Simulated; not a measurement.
Compare A (`[GeH3][O]C1CO1`) with its isomer B (`C[C@@H]1[O][Ge@@H]1[OH]`).

Isolated molecules relaxed with PBE0-D4/def2-TZVP; ΔE leaves out vibrations. CCSD(T)/CBS is the MP2 limit (def2-TZVPP, def2-QZVPP) plus CCSD(T) − MP2 in def2-TZVPP, frozen cores. Functionals use def2-TZVPP. B3LYP here is the variant with VWN-RPA as its local correlation; programs differ in this. For Ge outer-core shells are correlated without core-valence functions, which leaves a few kJ/mol of doubt a bond. Scalar relativity is left out up to krypton. Each species was taken in one conformer, which may not be the lowest.

A:

```xyz
11

Ge    1.7494   -0.1377   -0.6066
O     0.5090    0.9107    0.1457
C    -0.8115    0.6008   -0.0408
C    -1.5020   -0.3378    0.8428
O    -1.6717    1.0779    0.9422
H     3.0730    0.5277   -0.2302
H     1.6123   -1.5539   -0.0214
H     1.5192   -0.1620   -2.1280
H    -1.1675    0.7481   -1.0632
H    -0.9354   -0.7837    1.6561
H    -2.3749   -0.8900    0.5032
```

B:

Z-matrix (Å, degrees):
```
C
C 1 1.498
H 1 1.095 2 109.6
H 1 1.092 2 112.2 3 119.4
H 1 1.093 2 110.7 3 -119.4
O 2 1.450 1 115.3 3 -65.8
Ge 2 1.899 1 123.6 3 -140.3
H 2 1.093 1 113.3 3 66.0
O 7 1.766 2 122.4 1 12.0
H 7 1.521 2 130.4 1 -165.9
H 9 0.961 7 112.1 2 16.5
```

Question: Which is lower in electronic energy at CCSD(T)/CBS, and by how much? (Estimate.)

Answer: the program gave: B, by 106.2 kJ/mol.

Question: Give E(B) − E(A) in kJ/mol with CCSD/def2-TZVPP, CCSD(T)/def2-TZVPP, B2PLYP, B3LYP-D4, PBE0-D4, MP2/def2-TZVPP, ωB97M-V. (Estimate.)

Answer: The calculation gave: CCSD/def2-TZVPP -89.7, CCSD(T)/def2-TZVPP -95.5, B2PLYP -95.7, B3LYP-D4 -89.2, PBE0-D4 -86.8, MP2/def2-TZVPP -106.6, ωB97M-V -87.7. None reverses the order clearly.

Largest T1 diagnostic: 0.014.

From PBE to PBE0 (25 % exact exchange), in def2-TZVPP and without D4, E(B) − E(A) moves by +7.4 kJ/mol. In def2-TZVPP, CCSD(T) changes the Hartree–Fock value by −38.5 kJ/mol (the triples alone add −5.8 kJ/mol) and MP2 changes it by −49.6 kJ/mol.

Wall-clock times of runs on species here (11 atoms): PBE0-D4/def2-TZVPP single point (2 runs), 3.1 to 3.2 s each; B3LYP-D4/def2-TZVPP single point (2 runs), 4.8 to 5.5 s each; wB97M-V/def2-TZVPP single point (2 runs), 12 to 13 s each; MP2/def2-QZVPP single point (2 runs), 26 to 28 s each; PBE0-D4/def2-TZVP relaxation (2 runs), 47 to 81 s each; CCSD(T)/def2-TZVPP single point (2 runs), 4.5 min each. They ran on 4 threads of Arm Neoverse V1 or Arm Neoverse V2. The hosts were shared, so the times are rough. The program was a development build.
